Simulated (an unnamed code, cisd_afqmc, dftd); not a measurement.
Species: AlOFH4, charge 0, singlet. AlOFH4 (SMILES O.[F][AlH2]).
B3LYP-D3(BJ)/def2-TZVP minimum from the unnamed code:
```
Al
F 1 1.6864
H 1 1.5763 2 115.36
H 1 1.5860 3 122.50 2 151.35
O 1 2.0165 3 105.04 2 -97.96
H 5 0.9663 1 114.39 3 -128.39
H 5 0.9697 6 107.82 1 117.25
```

Property: atomisation energy (electronic, to ground-state atoms), in kcal/mol. UHF or UKS for unpaired electrons; spin-orbit terms are left out. Correlated methods leave the cores frozen. Rows without X2C or -DK are non-relativistic. AFQMC is phaseless with a CISD trial state; ± is one standard error, without the phaseless bias. Outlying blocks are dropped, and bars are widened where a walk drifts. Over all cases where full CI ran beside it in this data, AFQMC minus full CI had a median of +0.1 mEh and passed +0.4 mEh in a tenth of the cases. CBS(X,Y): correlation extrapolated as X^-3, Hartree-Fock from the larger set. A bracket is a step between two methods taken in the basis named. Functionals run without relativity, which enters their misses. Double hybrids freeze cores in their MP2 part. 'core' is core correlation in cc-pwCVTZ (1s frozen past Ne), 'X2C' scalar relativity in cc-pVTZ-DK, both at CCSD(T). For partners of very few electrons the exact lower level stands in for a higher one.

| level | program | atomisation energy (kcal/mol) | difference against the last row |
|---|---|---|---|
| B3LYP-D3(BJ)/def2-TZVPD | unnamed code + dftd3 | 534.9 | -9.2 |
| r2SCANh-D4/def2-TZVPD | unnamed code + dftd4 | 532.6 | -11.5 |
| r2SCANh/def2-TZVPD | unnamed code | 532.2 | -11.9 |
| CAM-B3LYP-D3(BJ)/def2-TZVPD | unnamed code + dftd3 | 540.1 | -4.0 |
| CAM-B3LYP-D4/def2-TZVPD | unnamed code + dftd4 | 540.1 | -4.0 |
| wB97M-V/def2-TZVPD | unnamed code | 538.3 | -5.8 |
| B2PLYP/def2-TZVPD | unnamed code | 530.6 | -13.5 |
| B2GP-PLYP-D3(BJ)/def2-TZVPD | unnamed code + dftd3 | 531.2 | -12.9 |
| MP2/CBS(cc-pV(T+d)Z,cc-pV(Q+d)Z) | unnamed code | 554.5 | 10.4 |
| CCSD/cc-pV(D+d)Z | unnamed code | 495.1 | -49.0 |
| CCSD/cc-pV(Q+d)Z | unnamed code | 532.6 | -11.5 |
| CCSDT(Q)/cc-pV(D+d)Z | unnamed code | 498.7 | -45.4 |
| AFQMC/CISD/cc-pV(D+d)Z | cisd_afqmc | 498.6 ± 0.7 | -45.5 |
| CCSD(T)/CBS(cc-pV(T+d)Z,cc-pV(Q+d)Z) + [CCSDT(Q) - CCSD(T)]/cc-pV(D+d)Z + core + X2C | unnamed code | 544.1 | 0.0 |
